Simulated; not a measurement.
Mo+, 41 electrons, occupied as [Ar] 3d10 4s2 4p5.75 4d5 5s0.25 (fractional occupations, a model configuration). Calculated with a radial shooting solver on a logarithmic mesh with Libxc functionals: Dirac Kohn-Sham, exchange-only PBE, spin-unpolarised, spherical densities, point nucleus; open shells fill j = l - 1/2 first.

Radial electron density D(r) = 4 pi r^2 rho(r):

r (bohr)  D(r) (e/bohr)
0.004404          10.55
0.005086          13.10
0.005874          16.13
0.006784          19.66
0.007834          23.68
0.009048          28.14
0.01045           32.94
0.01207           37.87
0.01394           42.68
0.0161            47.02
0.01859           50.50
0.02147           52.76
0.02479           53.53
0.02863           52.78
0.03307           50.77
0.0385            48.02
0.04446           45.87
0.05134           45.25
0.0593            46.98
0.06848           51.18
0.07909           56.95
0.09134           62.47
0.1055            65.47
0.1218            64.26
0.1407            58.75
0.1625            50.86
0.1876            43.90
0.2167            40.90
0.2503            42.69
0.289             47.08
0.3338            49.96
0.3886            47.62
0.4488            39.78
0.5183            29.12
0.5986            19.49
0.6913            13.51
0.7983            11.38
0.922             11.37
1.065             11.41
1.23              10.35
1.42              8.294
1.64              5.952
1.894             3.938
2.188             2.484
2.526             1.532
2.918            0.9250
3.37             0.5364
3.923            0.2792
4.53             0.1351
5.232           0.05678
6.042           0.01994
6.978          0.005618
8.059          0.001225
9.307         0.0001995

D(r) has 4 maxima, at r = 0.0248, 0.109, 0.342, 1.01 bohr, and minima at 0.0497, 0.220, 0.844 bohr, inside which lie 2.05, 11.13, 29.28 electrons.

The run behind this needed 0.17 s (wall time) on one thread (processor not recorded).
